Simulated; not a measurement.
Values are calculated unless marked as measured or tabulated.
All-electron atom: Ar3+ in [Ne] 3s2 3p3 (the NIST ground configuration). Code: a radial shooting solver on a logarithmic mesh with Libxc functionals. Model: non-relativistic Kohn-Sham, exchange-only B88, spin-polarised, spherical densities, point nucleus; open shells are filled with parallel spins first.

Unscreened Slater integrals over Kohn-Sham orbitals (cm^-1). They are taken over the spin-up orbitals.

integral    value
F0(3p,3p)  142330
F2(3p,3p)   72569
F0(3p,3s)  147270
G1(3p,3s)   98695
F0(3p,2p)  192340
F2(3p,2p)   36357
G0(3p,2p)   14755
G2(3p,2p)   14982
F0(3p,2s)  189390
G1(3p,2s)   11308
F0(3s,3s)  152820
F0(3s,2p)  202290
G1(3s,2p)   16409
F0(3s,2s)  199930
G0(3s,2s)   13126
F0(2p,2p)  534090
F2(2p,2p)  248600
F0(2p,2s)  500190
G1(2p,2s)  293970
F0(2s,2s)  477850

Derived for the open shells (J is the average intra-shell exchange parameter used in DFT+U). 3p: J = F2/5 = 14510 cm^-1.

Cost: the calculation behind this took 0.18 s on one thread (processor not recorded).
